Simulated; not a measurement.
An input meant for `C=C/C=C/C=C/C=C/C=C/C=C` (charge 0, singlet; scaled by 1.12).

```yaml
crystal:
  periodic: [false, false, false]
  atoms:
    - {symbol: C, position_ang: [-7.417552, -0.052791, 1.672378]}
    - {symbol: C, position_ang: [-5.980006, 0.385316, 1.852215]}
    - {symbol: C, position_ang: [-4.747576, -0.133742, 0.951905]}
    - {symbol: C, position_ang: [-3.296044, 0.314526, 1.140951]}
    - {symbol: C, position_ang: [-2.068194, -0.196282, 0.251884]}
    - {symbol: C, position_ang: [-0.613164, 0.254828, 0.443830]}
    - {symbol: C, position_ang: [0.613216, -0.254323, -0.443652]}
    - {symbol: C, position_ang: [2.068337, 0.196431, -0.251600]}
    - {symbol: C, position_ang: [3.295885, -0.314029, -1.141340]}
    - {symbol: C, position_ang: [4.747608, 0.133398, -0.951944]}
    - {symbol: C, position_ang: [5.979958, -0.385462, -1.852496]}
    - {symbol: C, position_ang: [7.417657, 0.051699, -1.671668]}
    - {symbol: H, position_ang: [-7.730294, -0.856208, 0.799312]}
    - {symbol: H, position_ang: [-8.313689, 0.377935, 2.386428]}
    - {symbol: H, position_ang: [-5.707368, 1.193023, 2.739459]}
    - {symbol: H, position_ang: [-5.004521, -0.941754, 0.059927]}
    - {symbol: H, position_ang: [-3.043617, 1.122550, 2.034545]}
    - {symbol: H, position_ang: [-2.318254, -1.004191, -0.642067]}
    - {symbol: H, position_ang: [-0.363596, 1.062805, 1.338008]}
    - {symbol: H, position_ang: [0.363570, -1.061758, -1.338298]}
    - {symbol: H, position_ang: [2.318772, 1.003624, 0.642889]}
    - {symbol: H, position_ang: [3.042911, -1.121212, -2.035537]}
    - {symbol: H, position_ang: [5.004821, 0.940564, -0.059266]}
    - {symbol: H, position_ang: [5.707077, -1.191681, -2.740949]}
    - {symbol: H, position_ang: [8.313458, -0.377047, -2.387279]}
    - {symbol: H, position_ang: [7.730593, 0.853789, -0.797636]}
basis:
  gaussian: {orbitals: def2-SVPD}
hamiltonian: {xc: {name: HF}}
correlation: {active_space: {window: {electrons: 6, orbitals: 2}}}
scf: {omitted_lower_state_checks: [starts]}
output: {forces: true}
```

```sh
$ dft run in.yaml --threads 4 --pin off --events-out ev --progress --plain --max-ram 6963MiB
```

Output, abridged:

```
Functional definition: HF
3555 factors; integrals over basis functions are off by at most 8.0e-4 eV
mean field evaluation 1: about -12557.6849 eV, gradient 3.4e1 eV
mean field evaluation 2: about -12558.2546 eV, gradient 3.4e1 eV
mean field evaluation 4: about -12563.7868 eV, gradient 4.8e0 eV
mean field evaluation 8: about -12563.8934 eV, gradient 5.0e-1 eV
mean field evaluation 16: about -12563.8971 eV, gradient 1.5e-6 eV
mean field -12563.89714527 eV, -461.7147039732 hartree, gradient 1.5e-6 eV, S^2 0.000000; 0 other end points of the search recorded, 0 dependent functions left out
reference -12563.89714527 eV, -461.7147039732 hartree; 43, 43 occupied and 309, 309 virtual orbitals, 3555 factors
Error: 6 electrons in 2 orbitals form no window around the highest filled level of the reference
```

In this input the active space doesn't fit the electrons. The run stopped with an error.

Time and hardware: the calculation behind this (26 atoms in its input) lasted 13 s of wall time on 4 threads of Arm Neoverse V2. The host was shared, and the program was a development build.
